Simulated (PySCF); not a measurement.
Compound: hexafluorobenzene, C6F6.
SMILES with atom numbers: `[F:1][c:2]1[c:3]([F:4])[c:5]([F:6])[c:7]([F:8])[c:9]([F:10])[c:11]1[F:12]`

The same species was optimised twice, with GFN2-xTB and with PBE0-D3(BJ)/def2-SVP (PySCF), and the same property calculations (PySCF, gas phase) were run on both structures.

```csv
coordinate,GFN2-xTB,PBE0-D3(BJ)/def2-SVP,change
C7–F8 (Å),1.330,1.319,-0.011
F1–C2 (Å),1.329,1.319,-0.010
C3–F4 (Å),1.330,1.319,-0.011
C5–F6 (Å),1.330,1.319,-0.011
C11–F12 (Å),1.329,1.319,-0.010
C9–F10 (Å),1.329,1.319,-0.010
C7–C9 (Å),1.393,1.394,+0.001
C2–C11 (Å),1.393,1.394,+0.001
C9–C11 (Å),1.393,1.394,+0.001
C5–C7 (Å),1.393,1.394,+0.001
C3–C5 (Å),1.393,1.394,+0.001
C2–C3 (Å),1.393,1.394,+0.001
C7–C9–C11 (°),120.0,119.9,-0.1
C2–C11–F12 (°),120.0,119.9,-0.1
C5–C7–F8 (°),120.0,119.9,-0.1
F4–C3–C5 (°),120.0,120.1,+0.1
C7–C9–F10 (°),120.0,120.1,+0.1
C5–C7–C9 (°),120.0,120.1,+0.1
C9–C11–F12 (°),120.0,120.1,+0.1
F1–C2–C3 (°),120.0,120.0,0.0
```

Rotational constants: A = 1027, B = 1026, C = 513.3 MHz (GFN2-xTB) against A = 1032, B = 1032, C = 516.2 MHz (PBE0-D3(BJ)/def2-SVP). Point groups within 0.08 Å: D6h and D6h. Atoms that the bonding makes alike are paired by their places after alignment.

On the GFN2-xTB structure: HOMO (eV) -8.07 [PBE0/pcSseg-1]; LUMO (eV) -1.13 [PBE0/pcSseg-1]; GIAO shielding of F1 (×6) (mean) (ppm) 345.8 [PBE0/pcSseg-1]; GIAO shielding of C2 (×6) (mean) (ppm) 38.3 [PBE0/pcSseg-1].

Task: What do these properties become on the PBE0-D3(BJ)/def2-SVP structure?

Result: 
```csv
property,level,on GFN2-xTB,on PBE0-D3(BJ)/def2-SVP,change
HOMO (eV),PBE0/pcSseg-1,-8.07,-7.96,+0.11
LUMO (eV),PBE0/pcSseg-1,-1.13,-1.03,+0.10
"energy, GFN2-xTB geometry as zero (kcal/mol)",PBE0/pcSseg-1,0.0,0.0,0.0
GIAO shielding of F1 (×6) (mean) (ppm),PBE0/pcSseg-1,345.8,349.1,+3.3
GIAO shielding of C2 (×6) (mean) (ppm),PBE0/pcSseg-1,38.3,39.2,+0.9
```

The heavy atoms differ by 0.007 Å rms after alignment. Among bonds between heavy atoms F1–C2, C3–F4, C5–F6, C7–F8, C9–F10 and C11–F12 change most and about equally (-0.011 to -0.010 Å). Changes are differences of the printed values. Neither structure is proved a minimum here.

Wall times with 12 atoms in the input: PBE0/pcSseg-1 NMR shielding (2 runs), 23 to 32 s each on 1 to 2 threads; PBE0-D3(BJ)/def2-SVP geometry optimisation, 58 s on 2 threads. They ran on Intel Xeon Platinum 8581C (where recorded). The times give a sense of scale, and aren't a controlled comparison. Some hosts were shared with other jobs, which can slow a run.
